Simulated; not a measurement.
`FC#C[TeH]` + `CSBS` → `CSB[TeH]` + `FC#CS`  (formal exchange of groups at a Te–C bond)

Gas-phase electronic energies from the program, PBE0-D4/def2-TZVP geometries. CCSD(T)/CBS is the MP2 limit (def2-TZVPP, def2-QZVPP) plus CCSD(T) − MP2 in def2-TZVPP, frozen cores. Functionals use def2-TZVPP. B3LYP here is the variant with VWN-RPA as its local correlation; programs differ in this. def2 core potentials past Kr. For Te outer-core shells are correlated without core-valence functions, which leaves a few kJ/mol of doubt a bond. Each species was taken in one conformer, which may not be the lowest.

| level | ΔE (kJ/mol) |
| --- | --- |
| revPBE-D4 | 29.8 |
| B3LYP-D4 | 34.3 |

(1) What does CCSD(T)/CBS give? (Best estimate.)

(2) What do rigid-rotor, harmonic-oscillator terms from PBE0-D4/def2-TZVP frequencies (298.15 K, 1 bar) make of the CCSD(T)/CBS value? (Best estimate.)

Largest T1 diagnostic among the species: 0.013.

## Answers

(1) The calculation gave: +36.7 kJ/mol. The listed levels differ from it by -6.9, -2.4 kJ/mol.

(2) The calculation gave: ΔZPE = -0.9 kJ/mol, ΔH = +36.1 kJ/mol, ΔS = -1 J/(mol·K), ΔG = +36.5 kJ/mol.

From BLYP to BHLYP (50 % exact exchange), in def2-TZVPP and without D4, ΔE moves by +3.7 kJ/mol. Leaving LDA and LC-ωPBE aside and taking each functional with its dispersion term where it has one, the values, not all of them listed here, spread over 13.1 kJ/mol, from PBE-D4 to B97M-V. LDA lies −5.0 kJ/mol from PBE without D4. In def2-TZVPP, CCSD(T) changes the Hartree–Fock value by −4.2 kJ/mol (the triples alone add −1.2 kJ/mol) and MP2 changes it by −6.6 kJ/mol.

CCSD(T)/CBS has its own doubt, a few kJ/mol and more with outer-core shells, so smaller differences from it don't rank the levels.

Wall-clock times of runs on species here (5 to 9 atoms): revPBE-D4/def2-TZVPP single point (4 runs), 1 to 5.5 s each; LC-wPBE/def2-TZVPP single point (4 runs), 1.1 to 6 s each; B3LYP-D4/def2-TZVPP single point (4 runs), 1.6 to 7 s each; B97M-V/def2-TZVPP single point (4 runs), 3.2 to 11 s each; PBE0-D4/def2-TZVP relaxation (4 runs), 11 s to 2.7 min each; PBE0-D4/def2-TZVP vibrational analysis (4 runs), 33 s to 3.9 min each. They ran on 2 to 4 threads of various Arm Neoverse and Intel Xeon processors. The hosts were shared with other jobs. The program was a development build.
